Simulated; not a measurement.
Cost and result up the ladder for closo-1,2-C2B4 (C₂H₆B₄) (12 atoms). Total charge 0; singlet. Geometry: PBE0-D4/def2-SVP.

Cartesian coordinates in Å:
```
B 0.879 -0.124 -0.832
B -0.756 -0.678 -0.706
B 0.366 -1.053 0.536
B -0.883 0.110 0.831
C 0.661 0.544 0.624
C -0.340 0.879 -0.484
H 1.286 1.232 1.189
H 1.776 -0.037 -1.615
H -0.589 1.858 -0.886
H -1.534 -1.182 -1.460
H 0.824 -1.970 1.150
H -1.689 0.422 1.653
```

The program on 4 threads of Arm Neoverse V2 on a shared host. Times are rough, and most runs start from the orbitals of an earlier one. PBE0-D4/def2-TZVP serves as the yardstick here, not as an exact answer. Differences are given only for rows in sets of like size (and for xTB, whose basis is part of the method), since another set adds its own error. Binding counts from free atoms at the same level (B doublet, C triplet, H doublet; other spins of the atoms weren't run), without zero-point energy or a counterpoise term.

LC-ωPBE has ω = 0.4 bohr⁻¹. Correlated methods freeze 6 core orbitals. Another isomer (singlet) lies 0.37 eV lower at PBE0-D4/def2-TZVP; other spin states weren't run for this one.

Correlated methods converge slowly with the basis.

```tsv
level	functions	wall time	binding energy per atom (eV)	difference from PBE0-D4/def2-TZVP (eV)
PBE-D4/def2-SVP	114	0.85 s	4.59	–
LDA (SPW92)/def2-TZVP	222	1 s	5.03	0.55
PBE0-D4/def2-SVP	114	1 s	4.55	–
revPBE-D4/def2-TZVP	222	1.7 s	4.41	-0.07
PBE0-D4/def2-TZVP	222	1.9 s	4.48	0.00
LC-ωPBE/def2-TZVP	222	2 s	4.46	-0.02
PBE-D4/def2-TZVP (with forces)	222	2.1 s	4.52	0.04
r2SCAN-D4/def2-TZVP	222	3.3 s	4.46	-0.02
CCSD(T)/def2-TZVP	222	56 s	4.22	-0.26
```
